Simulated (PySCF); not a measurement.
Species: C4H11NSi.
Geometry (PBE0-D3(BJ)/def2-SVP, Å), atoms numbered from 1 in this order:
```xyz
17
C4H11NSi angstrom
C     -0.408    1.211    0.951
C     -0.472    0.140   -0.138
C     -1.674   -0.786    0.040
Si     1.151   -0.836   -0.224
C      2.604    0.340   -0.565
N      3.556    0.629    0.231
H     -1.326    1.821    0.960
H     -0.309    0.756    1.951
H      0.444    1.895    0.813
H     -0.562    0.643   -1.119
H     -1.745   -1.534   -0.765
H     -2.617   -0.213    0.045
H     -1.621   -1.332    0.997
H      1.433   -1.502    1.091
H      1.074   -1.875   -1.300
H      2.622    0.860   -1.544
H      3.459    0.105    1.111
```

Linear response at CAM-B3LYP/def2-SVPD (PySCF, frozen core in the response, non-relativistic).

Static isotropic polarisability: 84.29 au (12.49 Å³), principal values 74.9, 79.2, 98.7 au.

Task: What is the polarisability at 1064 nm and at the sodium D line?

Result: 85.03 au at 1064 nm (+0.9 %), 86.75 au at 589.3 nm (+2.9 %). The rise at 589.3 nm is 3.36 times that at 1064 nm; a pure ω² law gives 3.26. The lowest singlet lies at 286 nm, shorter than both wavelengths.

Task: What is the isotropic C6 coefficient between two such molecules, C6 = (3/π)∫α(iω)² dω?

Result: 2804 au (Eh·bohr⁶) by a ten-point quadrature over imaginary frequencies, which is 1680 eV·Å⁶ or 162 J·nm⁶/mol.

Task: Which effective excitation energy ω̄ makes London's formula C6 = (3/4)α²ω̄ exact here?

Result: ω̄ = 4·C6/(3α²) = 0.526 Eh = 14.3 eV. A one-pole form α(ω) = α/(1 − ω²/ω̄²) fitted to the 1064 nm value gives 12.6 eV. London's choice of the ionisation energy (9.41 eV, ΔSCF at the same level) gives C6 = 1840 au, 34 % too low.

Task: What molar refraction at the D line follows from R = (4π/3)·N_A·α′, with α′ the polarisability volume?

Result: α′ = 12.86 Å³ gives R = 32.43 cm³/mol, for isolated, non-vibrating species.

Task: What does −C6/R⁶ come to at R = 12 Å between centres?

Result: -54 J/mol. This is the leading, orientation-averaged term; C8 and higher terms are left out.

Task: How anisotropic is the static polarisability, by Δα² = ½[(α1 − α2)² + (α2 − α3)² + (α3 − α1)²]?

Result: Δα = 22.0 au, or 0.26 of the isotropic value.

Time: 4.5 min (with the writing of density and orbital grids); peak memory 1.0 GiB. Hardware: one thread, Intel Xeon at 2.70 GHz (x86_64), shared host with 64 logical CPUs at a one-minute load of 63. This is the whole response run at CAM-B3LYP/def2-SVPD, SCF included.

One conformer stands for the species.
